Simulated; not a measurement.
The mendelevium ion Md9+, configuration [Hg] 5f7 6p5 (not the ground configuration).

Method: scalar-relativistic Kohn-Sham, BLYP, spin-polarised, spherical densities, finite nucleus; open shells are filled with parallel spins first (spin-orbit coupling, left out, can overturn this in heavy ions); Fermi nuclear charge, rms radius 5.89 fm (estimated from 0.836 A^(1/3) + 0.57 fm); computed with a radial shooting solver on a logarithmic mesh with Libxc functionals.

Energy parts (eV):
part                       energy
total                  -968405.23
kinetic                1190054.41
electron-nucleus      -2484506.72
Hartree                 341183.70
exchange-correlation    -15136.63

Orbitals (lengths in bohr, moments of r in powers of bohr; r(90%) holds 90 % of the orbital's charge):
orbital	occ.	eigenvalue (eV)	<r>	r(90%)
1s up	1	-146377.6	0.01181	0.0221
1s down	1	-146377.6	0.01181	0.0221
2s up	1	-28530.45	0.04950	0.0777
2s down	1	-28530.36	0.04950	0.0777
2p up	3	-22858.10	0.04751	0.0779
2p down	3	-22857.99	0.04751	0.0779
3s up	1	-7529.528	0.1281	0.189
3s down	1	-7528.103	0.1281	0.189
3p up	3	-5987.666	0.1346	0.202
3p down	3	-5986.141	0.1346	0.202
3d up	5	-4837.551	0.1231	0.190
3d down	5	-4836.329	0.1231	0.190
4s up	1	-2132.350	0.2747	0.393
4s down	1	-2131.409	0.2747	0.393
4p up	3	-1630.398	0.3002	0.433
4p down	3	-1629.602	0.3002	0.433
4d up	5	-1192.219	0.3101	0.457
4d down	5	-1191.320	0.3100	0.457
4f up	7	-752.4512	0.2992	0.458
4f down	7	-751.0613	0.2991	0.458
5s up	1	-612.2517	0.5545	0.780
5s down	1	-608.0157	0.5530	0.778
5p up	3	-449.7093	0.6274	0.888
5p down	3	-444.5014	0.6257	0.886
5d up	5	-296.7841	0.7138	1.03
5d down	5	-290.9861	0.7124	1.03
6s up	1	-200.4327	1.124	1.57
6s down	1	-195.4188	1.132	1.58
6p up	3	-153.3530	1.318	1.85
5f up	7	-152.6013	0.8892	1.34
6p down	2	-149.3860	1.333	1.87
5f down	0	-146.7447	0.8945	1.35

The highest occupied level is 6p down at -149.39 eV. The electron density at the nucleus is 1.497e+07 e/bohr^3 (large components only). Spin moment in Bohr magnetons: 8. The density falls to 0.001 e/bohr^3 at r = 2.67 bohr. Summed over all electrons, <r^2> = 31.73 bohr^2, which gives a Langevin (diamagnetic) susceptibility term of -25.1 x 10^-6 cm^3/mol. The spin density at the nucleus is -65.4 e/bohr^3 (1s -4.6, 2s -6.2, 3s -51.4, 4s 49.9, 5s -159.9, 6s 106.7).

Time and hardware: the run behind this took 0.25 s (wall time) on one thread (processor not recorded).
